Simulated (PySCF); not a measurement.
PySCF input file for C2H6F2OSi, SMILES O(C)C(F)(F)[SiH3], r2SCAN/def2-TZVP. The structure is a stationary point at B3LYP-D3(BJ)/def2-SVP. The structure was generated by enumeration, and PubChem lists no compound with its InChIKey, so it may never have been made. Other conformers were not sampled.

```python
import numpy as np
from pyscf import gto, scf, dft, lo
from pyscf.data import radii
from pyscf.prop.polarizability import rks as pol

mol = gto.M(
    atom='''
    C     2.28455526   -0.25469002    0.29875598
    O     1.06601345   -0.34803644   -0.44693982
    C    -0.06045667    0.07707090    0.17077871
    F     0.06564040    1.39293931    0.55996056
    F    -0.25965941   -0.61263848    1.34696302
    Si   -1.57794616   -0.13596571   -0.99946741
    H     2.23133385   -0.86783753    1.21096822
    H     3.07539087   -0.63570560   -0.35844367
    H     2.49709820    0.79058320    0.56916173
    H    -2.78316546    0.34536229   -0.27430593
    H    -1.71139314   -1.57738005   -1.33643113
    H    -1.34454635    0.67579664   -2.22240731
    ''',
    basis='def2-TZVP',
    charge=0,
    spin=0,
    max_memory=1600,
    verbose=4,
)
mf = dft.RKS(mol, xc='r2scan').density_fit(auxbasis='def2-universal-jkfit')
mf.grids.level = 4
mf.conv_tol = 1e-10
mf.max_cycle = 100
mf.kernel()
mf.analyze()

# [left out here: the lines that compute and print the populations, bond orders and multipoles]
```

Output:

```
PySCF version 2.14.0

[INPUT] verbose = 4
[INPUT] num. atoms = 12
[INPUT] num. electrons = 58
[INPUT] charge = 0
[INPUT] spin (= nelec alpha-beta = 2S) = 0
[INPUT] symmetry False subgroup None
[INPUT] Mole.unit = angstrom
[INPUT] Symbol           X                Y                Z      unit          X                Y                Z       unit  Magmom
[INPUT]  1 C      2.284555260000  -0.254690020000   0.298755980000 AA    4.317183757835  -0.481294384460   0.564566980276 Bohr   0.0
[INPUT]  2 O      1.066013450000  -0.348036440000  -0.446939820000 AA    2.014473465603  -0.657693552969  -0.844593853962 Bohr   0.0
[INPUT]  3 C     -0.060456670000   0.077070900000   0.170778710000 AA   -0.114246548703   0.145642893174   0.322724989807 Bohr   0.0
[INPUT]  4 F      0.065640400000   1.392939310000   0.559960560000 AA    0.124042378707   2.632273804041   1.058172098958 Bohr   0.0
[INPUT]  5 F     -0.259659410000  -0.612638480000   1.346963020000 AA   -0.490685170566  -1.157718940570   2.545391207717 Bohr   0.0
[INPUT]  6 Si    -1.577946160000  -0.135965710000  -0.999467410000 AA   -2.981886081709  -0.256937954232  -1.888719675328 Bohr   0.0
[INPUT]  7 H      2.231333850000  -0.867837530000   1.210968220000 AA    4.216609868971  -1.639975252319   2.288398281352 Bohr   0.0
[INPUT]  8 H      3.075390870000  -0.635705600000  -0.358443670000 AA    5.811646470288  -1.201309479852  -0.677360367384 Bohr   0.0
[INPUT]  9 H      2.497098200000   0.790583200000   0.569161730000 AA    4.718831704144   1.493985726682   1.075559790284 Bohr   0.0
[INPUT] 10 H     -2.783165460000   0.345362290000  -0.274305930000 AA   -5.259420478749   0.652640141853  -0.518363082044 Bohr   0.0
[INPUT] 11 H     -1.711393140000  -1.577380050000  -1.336431130000 AA   -3.234064326059  -2.980816288853  -2.525488820043 Bohr   0.0
[INPUT] 12 H     -1.344546350000   0.675796640000  -2.222407310000 AA   -2.540824363284   1.277070565501  -4.199741153131 Bohr   0.0

nuclear repulsion = 332.213155758403
[...]
MO #209 energy= 7.40976310685995   occ= 0
MO #210 energy= 7.49319313383945   occ= 0
MO #211 energy= 7.50873568094446   occ= 0
MO #212 energy= 7.59526681874783   occ= 0
MO #213 energy= 8.36697578257979   occ= 0
MO #214 energy= 8.43848555216528   occ= 0
MO #215 energy= 8.45973006691267   occ= 0
MO #216 energy= 8.54203688618888   occ= 0
MO #217 energy= 8.77877773710174   occ= 0
MO #218 energy= 8.90641428611982   occ= 0
MO #219 energy= 8.94915026058522   occ= 0
MO #220 energy= 9.05562155052607   occ= 0
MO #221 energy= 9.08819430497447   occ= 0
MO #222 energy= 9.139338769331     occ= 0
MO #223 energy= 11.0733715580627   occ= 0
MO #224 energy= 22.2753202216744   occ= 0
MO #225 energy= 22.6127207469928   occ= 0
MO #226 energy= 44.0795094654141   occ= 0
MO #227 energy= 57.2102309021799   occ= 0
MO #228 energy= 57.3152866420254   occ= 0
 ** Mulliken pop on meta-lowdin orthogonal AOs  **
 ** Mulliken pop  **
pop of  0 C 1s            1.99991
pop of  0 C 2s            1.03721
pop of  0 C 3s            0.00394
pop of  0 C 4s            0.00129
pop of  0 C 5s            0.00007
pop of  0 C 2px           0.86414
pop of  0 C 2py           1.15115
pop of  0 C 2pz           1.05414
pop of  0 C 3px           0.00562
pop of  0 C 3py           0.00361
pop of  0 C 3pz           0.00513
pop of  0 C 4px           0.00046
pop of  0 C 4py           0.00052
pop of  0 C 4pz           0.00054
pop of  0 C 3dxy          0.00208
pop of  0 C 3dyz          0.00151
pop of  0 C 3dz^2         0.00132
pop of  0 C 3dxz          0.00217
pop of  0 C 3dx2-y2       0.00208
pop of  0 C 4dxy          0.00017
pop of  0 C 4dyz          0.00013
pop of  0 C 4dz^2         0.00017
pop of  0 C 4dxz          0.00036
pop of  0 C 4dx2-y2       0.00015
pop of  0 C 4f-3          0.00023
pop of  0 C 4f-2          0.00019
pop of  0 C 4f-1          0.00060
pop of  0 C 4f+0          0.00010
pop of  0 C 4f+1          0.00004
pop of  0 C 4f+2          0.00100
pop of  0 C 4f+3          0.00022
pop of  1 O 1s            1.99995
pop of  1 O 2s            1.61158
pop of  1 O 3s            0.00558
pop of  1 O 4s            0.00069
pop of  1 O 5s            0.00006
pop of  1 O 2px           1.24304
pop of  1 O 2py           1.80676
pop of  1 O 2pz           1.66826
pop of  1 O 3px           0.00471
pop of  1 O 3py           0.00476
pop of  1 O 3pz           0.00405
pop of  1 O 4px           0.00026
pop of  1 O 4py           0.00047
pop of  1 O 4pz           0.00053
pop of  1 O 3dxy          0.00100
pop of  1 O 3dyz          0.00234
pop of  1 O 3dz^2         0.00182
pop of  1 O 3dxz          0.00315
pop of  1 O 3dx2-y2       0.00176
pop of  1 O 4dxy          0.00011
pop of  1 O 4dyz          0.00020
pop of  1 O 4dz^2         0.00013
pop of  1 O 4dxz          0.00014
pop of  1 O 4dx2-y2       0.00019
pop of  1 O 4f-3          0.00027
pop of  1 O 4f-2          0.00007
pop of  1 O 4f-1          0.00003
pop of  1 O 4f+0          0.00011
pop of  1 O 4f+1          0.00004
pop of  1 O 4f+2          0.00033
pop of  1 O 4f+3          0.00023
pop of  2 C 1s            1.99993
pop of  2 C 2s            0.96852
pop of  2 C 3s            0.00686
pop of  2 C 4s            0.00196
pop of  2 C 5s            0.00030
pop of  2 C 2px           0.98799
pop of  2 C 2py           0.67452
pop of  2 C 2pz           0.80131
pop of  2 C 3px           0.00555
pop of  2 C 3py           0.01049
pop of  2 C 3pz           0.00954
pop of  2 C 4px           0.00130
pop of  2 C 4py           0.00075
pop of  2 C 4pz           0.00135
pop of  2 C 3dxy          0.00518
pop of  2 C 3dyz          0.00457
pop of  2 C 3dz^2         0.00385
pop of  2 C 3dxz          0.00723
pop of  2 C 3dx2-y2       0.00512
pop of  2 C 4dxy          0.00020
pop of  2 C 4dyz          0.00039
pop of  2 C 4dz^2         0.00037
pop of  2 C 4dxz          0.00060
pop of  2 C 4dx2-y2       0.00046
pop of  2 C 4f-3          0.00041
pop of  2 C 4f-2          0.00025
pop of  2 C 4f-1          0.00037
pop of  2 C 4f+0          0.00031
pop of  2 C 4f+1          0.00025
pop of  2 C 4f+2          0.00104
pop of  2 C 4f+3          0.00028
pop of  3 F 1s            1.99996
pop of  3 F 2s            1.85693
pop of  3 F 3s            0.00464
pop of  3 F 4s            0.00061
pop of  3 F 5s            0.00005
pop of  3 F 2px           1.94141
pop of  3 F 2py           1.58378
pop of  3 F 2pz           1.90552
pop of  3 F 3px           0.00324
pop of  3 F 3py           0.00162
pop of  3 F 3pz           0.00268
pop of  3 F 4px           0.00026
pop of  3 F 4py           0.00046
pop of  3 F 4pz           0.00027
pop of  3 F 3dxy          0.00122
pop of  3 F 3dyz          0.00175
pop of  3 F 3dz^2         0.00098
pop of  3 F 3dxz          0.00020
pop of  3 F 3dx2-y2       0.00249
pop of  3 F 4dxy          0.00015
pop of  3 F 4dyz          0.00021
pop of  3 F 4dz^2         0.00013
pop of  3 F 4dxz          0.00003
pop of  3 F 4dx2-y2       0.00028
pop of  3 F 4f-3          0.00009
pop of  3 F 4f-2          0.00002
pop of  3 F 4f-1          0.00006
pop of  3 F 4f+0          0.00004
pop of  3 F 4f+1          0.00000
pop of  3 F 4f+2          0.00006
pop of  3 F 4f+3          0.00005
pop of  4 F 1s            1.99996
pop of  4 F 2s            1.85691
pop of  4 F 3s            0.00464
pop of  4 F 4s            0.00061
pop of  4 F 5s            0.00005
pop of  4 F 2px           1.93992
pop of  4 F 2py           1.84118
pop of  4 F 2pz           1.64960
pop of  4 F 3px           0.00340
pop of  4 F 3py           0.00250
pop of  4 F 3pz           0.00164
pop of  4 F 4px           0.00027
pop of  4 F 4py           0.00032
pop of  4 F 4pz           0.00039
pop of  4 F 3dxy          0.00041
pop of  4 F 3dyz          0.00258
pop of  4 F 3dz^2         0.00210
pop of  4 F 3dxz          0.00111
pop of  4 F 3dx2-y2       0.00042
pop of  4 F 4dxy          0.00006
pop of  4 F 4dyz          0.00032
pop of  4 F 4dz^2         0.00025
pop of  4 F 4dxz          0.00013
pop of  4 F 4dx2-y2       0.00005
pop of  4 F 4f-3          0.00001
pop of  4 F 4f-2          0.00004
pop of  4 F 4f-1          0.00013
pop of  4 F 4f+0          0.00006
pop of  4 F 4f+1          0.00004
pop of  4 F 4f+2          0.00005
pop of  4 F 4f+3          0.00001
pop of  5 Si 1s           1.99998
pop of  5 Si 2s           1.99975
pop of  5 Si 3s           1.08478
pop of  5 Si 4s           0.00447
pop of  5 Si 5s           0.00016
pop of  5 Si 2px          1.99989
pop of  5 Si 2py          1.99989
pop of  5 Si 2pz          1.99989
pop of  5 Si 3px          0.73632
pop of  5 Si 3py          0.84510
pop of  5 Si 3pz          0.78261
pop of  5 Si 4px          0.01161
pop of  5 Si 4py          0.01154
pop of  5 Si 4pz          0.01170
pop of  5 Si 5px          0.00056
pop of  5 Si 5py          0.00023
pop of  5 Si 5pz          0.00045
pop of  5 Si 6px          0.00004
pop of  5 Si 6py          0.00003
pop of  5 Si 6pz          0.00003
pop of  5 Si 3dxy         0.00258
pop of  5 Si 3dyz         0.00544
pop of  5 Si 3dz^2        0.00332
pop of  5 Si 3dxz         0.00679
pop of  5 Si 3dx2-y2      0.00714
pop of  5 Si 4dxy         0.00091
pop of  5 Si 4dyz         0.00166
pop of  5 Si 4dz^2        0.00149
pop of  5 Si 4dxz         0.00177
pop of  5 Si 4dx2-y2      0.00215
pop of  5 Si 4f-3         0.00052
pop of  5 Si 4f-2         0.00026
pop of  5 Si 4f-1         0.00056
pop of  5 Si 4f+0         0.00028
pop of  5 Si 4f+1         0.00027
pop of  5 Si 4f+2         0.00111
pop of  5 Si 4f+3         0.00018
pop of  6 H 1s            0.86917
pop of  6 H 2s            0.00538
pop of  6 H 3s            0.00268
pop of  6 H 2px           0.00020
pop of  6 H 2py           0.00033
pop of  6 H 2pz           0.00062
pop of  7 H 1s            0.85369
pop of  7 H 2s            0.00585
pop of  7 H 3s            0.00261
pop of  7 H 2px           0.00047
pop of  7 H 2py           0.00017
pop of  7 H 2pz           0.00032
pop of  8 H 1s            0.86915
pop of  8 H 2s            0.00538
pop of  8 H 3s            0.00268
pop of  8 H 2px           0.00019
pop of  8 H 2py           0.00082
pop of  8 H 2pz           0.00013
pop of  9 H 1s            1.06977
pop of  9 H 2s            0.00404
pop of  9 H 3s            0.00051
pop of  9 H 2px           0.00252
pop of  9 H 2py           0.00043
pop of  9 H 2pz           0.00101
pop of  10 H 1s           1.06850
pop of  10 H 2s           0.00402
pop of  10 H 3s           0.00051
pop of  10 H 2px          0.00005
pop of  10 H 2py          0.00371
pop of  10 H 2pz          0.00020
pop of  11 H 1s           1.06849
pop of  11 H 2s           0.00402
pop of  11 H 3s           0.00051
pop of  11 H 2px          0.00015
pop of  11 H 2py          0.00120
pop of  11 H 2pz          0.00261
 [note: PySCF takes these on meta-Lowdin orbitals]
 ** Mulliken atomic charges  **
charge of    0C =     -0.14025
charge of    1O =     -0.36261
charge of    2C =      0.49873
charge of    3F =     -0.30918
charge of    4F =     -0.30916
charge of    5Si =      0.47455
charge of    6H =      0.12162
charge of    7H =      0.13689
charge of    8H =      0.12164
charge of    9H =     -0.07829
charge of   10H =     -0.07699
charge of   11H =     -0.07697
Dipole moment(X, Y, Z, Debye):  0.84489, -0.39928, -0.66435
Mulliken charges [-0.1891 -0.2774  0.3509 -0.2106 -0.2106  0.226   0.1268  0.1253  0.127
 -0.0233 -0.0225 -0.0225] spin [0. 0. 0. 0. 0. 0. 0. 0. 0. 0. 0. 0.]
lowdin charges [-0.3191  0.204  -0.7441  0.1339  0.134   0.3468  0.1105  0.1156  0.1106
 -0.0308 -0.0308 -0.0307] spin [0. 0. 0. 0. 0. 0. 0. 0. 0. 0. 0. 0.]
meta_lowdin charges [-0.1402 -0.3626  0.4987 -0.3092 -0.3092  0.4746  0.1216  0.1369  0.1216
 -0.0783 -0.077  -0.077 ] spin [0. 0. 0. 0. 0. 0. 0. 0. 0. 0. 0. 0.]
IAO charges [-0.2268 -0.3671  0.4723 -0.3173 -0.3173  0.6165  0.1503  0.1678  0.1503
 -0.1106 -0.1091 -0.1091] spin [0. 0. 0. 0. 0. 0. 0. 0. 0. 0. 0. 0.]
bond order C1-O2: Mayer 0.897, Wiberg (Lowdin) 1.410
bond order C1-C3: Mayer 0.034, Wiberg (Lowdin) 0.202
bond order O2-C3: Mayer 1.139, Wiberg (Lowdin) 1.672
bond order C3-F4: Mayer 1.010, Wiberg (Lowdin) 1.658
bond order C3-F5: Mayer 1.010, Wiberg (Lowdin) 1.658
bond order O2-Si6: Mayer 0.018, Wiberg (Lowdin) 0.132
bond order C3-Si6: Mayer 0.929, Wiberg (Lowdin) 1.025
bond order F4-Si6: Mayer 0.028, Wiberg (Lowdin) 0.111
bond order F5-Si6: Mayer 0.028, Wiberg (Lowdin) 0.111
bond order C1-H7: Mayer 0.970, Wiberg (Lowdin) 0.937
bond order C1-H8: Mayer 0.971, Wiberg (Lowdin) 0.937
bond order C1-H9: Mayer 0.970, Wiberg (Lowdin) 0.937
bond order Si6-H10: Mayer 0.944, Wiberg (Lowdin) 0.951
bond order Si6-H11: Mayer 0.943, Wiberg (Lowdin) 0.952
bond order Si6-H12: Mayer 0.943, Wiberg (Lowdin) 0.952
dipole / D [ 0.8449 -0.3993 -0.6644] traceless quadrupole (Buckingham) / D A [[ 7.8435 -0.5275  3.6209]
 [-0.5275 -4.2115 -0.3869]
 [ 3.6209 -0.3869 -3.632 ]]
ESP charges [-0.3583 -0.1721  0.2981 -0.1677 -0.1663  0.0994  0.1623  0.1698  0.1622
 -0.0056 -0.0105 -0.0114]
Isotropic polarizability 58.1038810026
Polarizability anisotropy 13.7178892976
 [note: both in bohr^3; PySCF takes this anisotropy from the diagonal elements alone, so it depends on the axes; the off-diagonal elements (xz = 4.23, xy = -0.73) make the full anisotropy larger]
```

Self-consistency was reached.

Cost: around 5 core-minutes (rough).
